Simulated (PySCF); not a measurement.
Compound: Cu(PH3)(SeMe), CH6CuPSe (singlet state).
SMILES: `C[Se][Cu]<-[PH3]`

The closed-shell ground state was solved at several levels (PySCF, density fitting, gas phase). Geometry: PBE0-D3(BJ)/def2-SVP; no solvent, vibrations or thermal averaging. The calculation is non-relativistic and has no spin–orbit coupling, an omission that weighs most on selenium.

| level | basis functions | total energy (Eh) | HOMO (eV) | LUMO (eV) | gap (eV) | dipole (D) |
| --- | --- | --- | --- | --- | --- | --- |
| PBE/pcSseg-1 (pcSseg-2 on Cu) | 185 | -4424.1500 | -4.05 | -1.48 | 2.57 | 6.26 |
| CAM-B3LYP/def2-SVPD | 167 | -4424.7340 | -6.37 | -0.10 | 6.27 | 7.28 |
| B3LYP/pcSseg-1 (pcSseg-2 on Cu) | 185 | -4425.0747 | -4.78 | -0.85 | 3.93 | 6.81 |

(1) What might PBE0/pcSseg-1 (pcSseg-2 on Cu) (185 basis functions) give for the same quantities?

(2) Over all these levels, which gives the widest orbital gap and which the narrowest?

(3) In the pcSseg-1 (pcSseg-2 on Cu) basis, how does the gap go with the fixed share of exact exchange?

(4) How far do the dipole and the HOMO energy spread over the levels?

## Answers

(1) Total energy -4424.2402 Eh, HOMO -5.01 eV, LUMO -0.67 eV, gap 4.34 eV, dipole 7.12 D.

(2) CAM-B3LYP/def2-SVPD (range-separated hybrid) has the widest, 6.27 eV, and PBE/pcSseg-1 (pcSseg-2 on Cu) (GGA) the narrowest, 2.57 eV. Functional and basis both differ between the two, so the spread mixes both effects.

(3) PBE (0 %) 2.57 eV; B3LYP (20 %) 3.93 eV; PBE0 (25 %) 4.34 eV. Each rise in the share widens the gap here.

(4) The dipole runs from 6.26 to 7.28 D (mean 6.87 D) and the HOMO from -6.37 to -4.05 eV.

Wall time of the runs with 10 atoms in the input: B3LYP/pcSseg-1 Cu:pcSseg-2 NMR shielding, 25 s; PBE/pcSseg-1 Cu:pcSseg-2 NMR shielding, 36 s; PBE0/pcSseg-1 Cu:pcSseg-2 NMR shielding, 38 s; TDDFT CAM-B3LYP/def2-SVPD, 2.1 min. They ran on one thread of Arm Neoverse V1. The times give a sense of scale, and aren't a controlled comparison. The hosts were shared with other jobs, which can slow a run.
